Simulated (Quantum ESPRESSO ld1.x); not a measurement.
Q: Ra II, configuration [Rn] 7s1 (the NIST ground configuration). Method: scalar-relativistic Kohn-Sham, LDA (Slater exchange, Perdew-Zunger correlation), spin-polarised, spherical densities, point nucleus; open shells are filled with parallel spins first; computed with ld1.x of Quantum ESPRESSO 7.5. Some entries of the table are withheld. Estimate them.

orbital,occ.,eigenvalue (eV),<r> (bohr)
1s up,1,-104171,0.01456
1s down,1,-104171,0.01456
2s up,1,-19150.2,0.06119
2s down,1,-19150.2,0.06119
2p up,3,-16135.2,0.05641
2p down,3,-16135.2,0.05641
3s up,1,-4754.27,0.1579
3s down,1,-4754.26,0.1579
3p up,3,-3907.81,0.1612
3p down,3,-3907.80,0.1612
3d up,5,-3123.65,0.1463
3d down,5,-3123.64,0.1463
4s up,1,-1169.90,0.3440
4s down,1,-1169.89,0.3440
4p up,3,-893.017,0.3690
4p down,3,-893.011,0.3690
4d up,5,-597.850,0.3845
4d down,5,-597.843,0.3845
4f up,7,-278.589,0.3877
4f down,7,-278.582,0.3877
5s up,1,-248.336,0.7309
5s down,1,-248.322,0.7309
5p up,3,-165.382,0.8254
5p down,3,-165.364,0.8254
5d up,5,-75.0263,0.9961
5d down,5,-74.9999,0.9960
6s up,1,-40.9333,1.670
6s down,1,-40.8805,1.668
6p up,3,(1),2.088
6p down,3,(2),2.077
7s up,1,(3),4.232
7s down,0,(4),4.245

A: 
(1) 6p up eigenvalue (eV): -22.4102
(2) 6p down eigenvalue (eV): -22.2916
(3) 7s up eigenvalue (eV): -8.1826
(4) 7s down eigenvalue (eV): -7.5803

Time and hardware: the calculation behind this took 1 s of wall time on one thread of Intel Xeon at 2.6 GHz. The host was shared, so the time is rough.
